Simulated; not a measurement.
Rg I, configuration [Rn] 5f14 6d10 7s1 (a chosen configuration; the ground configuration is not known).

Method: scalar-relativistic Kohn-Sham, exchange-only PBE, spin-polarised, spherical densities, point nucleus; open shells are filled with parallel spins first (spin-orbit coupling, left out, can overturn this in heavy ions); computed with a radial shooting solver on a logarithmic mesh with Libxc functionals.

Energy parts (hartree):
| part | energy |
|---|---|
| total | -45916.7689 |
| kinetic | 61410.4292 |
| electron-nucleus | -123037.5983 |
| Hartree | 16376.0150 |
| exchange | -665.6148 |

Orbitals (lengths in bohr, moments of r in powers of bohr; <r^-3> diverges for s and p1/2):
\begin{tabular}{lrrrr}
orbital & occ. & eigenvalue (hartree) & <r^2> & <r^-3> \\ \hline
1s up & 1 & -6943.852 & 0.0001430 & - \\
1s down & 1 & -6943.851 & 0.0001430 & - \\
2s up & 1 & -1407.540 & 0.002086 & - \\
2s down & 1 & -1407.540 & 0.002086 & - \\
2p up & 3 & -1055.597 & 0.002181 & 111500 \\
2p down & 3 & -1055.597 & 0.002181 & 111500 \\
3s up & 1 & -375.7282 & 0.01361 & - \\
3s down & 1 & -375.7280 & 0.01361 & - \\
3p up & 3 & -281.9388 & 0.01640 & 29240 \\
3p down & 3 & -281.9385 & 0.01640 & 29240 \\
3d up & 5 & -225.6500 & 0.01400 & 2591 \\
3d down & 5 & -225.6498 & 0.01400 & 2591 \\
4s up & 1 & -106.4700 & 0.06091 & - \\
4s down & 1 & -106.4697 & 0.06091 & - \\
4p up & 3 & -76.20786 & 0.07747 & 8453 \\
4p down & 3 & -76.20746 & 0.07747 & 8453 \\
4d up & 5 & -54.78734 & 0.08359 & 705.2 \\
4d down & 5 & -54.78692 & 0.08359 & 705.2 \\
4f up & 7 & -34.74301 & 0.07580 & 165.4 \\
4f down & 7 & -34.74262 & 0.07580 & 165.4 \\
5s up & 1 & -27.13431 & 0.2361 & - \\
5s down & 1 & -27.13390 & 0.2361 & - \\
5p up & 3 & -17.12652 & 0.3190 & 2394 \\
5p down & 3 & -17.12596 & 0.3189 & 2394 \\
5d up & 5 & -9.37252 & 0.4115 & 175.5 \\
5d down & 5 & -9.37165 & 0.4115 & 175.5 \\
5f up & 7 & -2.27607 & 0.6222 & 29.24 \\
5f down & 7 & -2.27503 & 0.6219 & 29.25 \\
6s up & 1 & -4.64626 & 0.9979 & - \\
6s down & 1 & -4.64541 & 0.9975 & - \\
6p up & 3 & -2.02494 & 1.616 & 457.8 \\
6p down & 3 & -2.02199 & 1.609 & 459.4 \\
6d up & 5 & -0.20642 & 4.269 & 16.32 \\
6d down & 5 & -0.18979 & 4.202 & 16.77 \\
7s up & 1 & -0.29450 & 7.669 & - \\
7s down & 0 & -0.26779 & 7.814 & - \\
\end{tabular}

The highest occupied level is 6d down at -5.164 eV. The configuration is held as typed, so some empty levels lie below it. Summed over all electrons, <r^2> = 79.67 bohr^2, which gives a Langevin (diamagnetic) susceptibility term of -63.1 x 10^-6 cm^3/mol. The density falls to 0.001 e/bohr^3 at r = 4.41 bohr.

Run on one thread of a shared host, so times are rough (Arm Neoverse N1): 0.56 s of CPU time, 0.56 s wall, 15 iterations on 2728 mesh points.
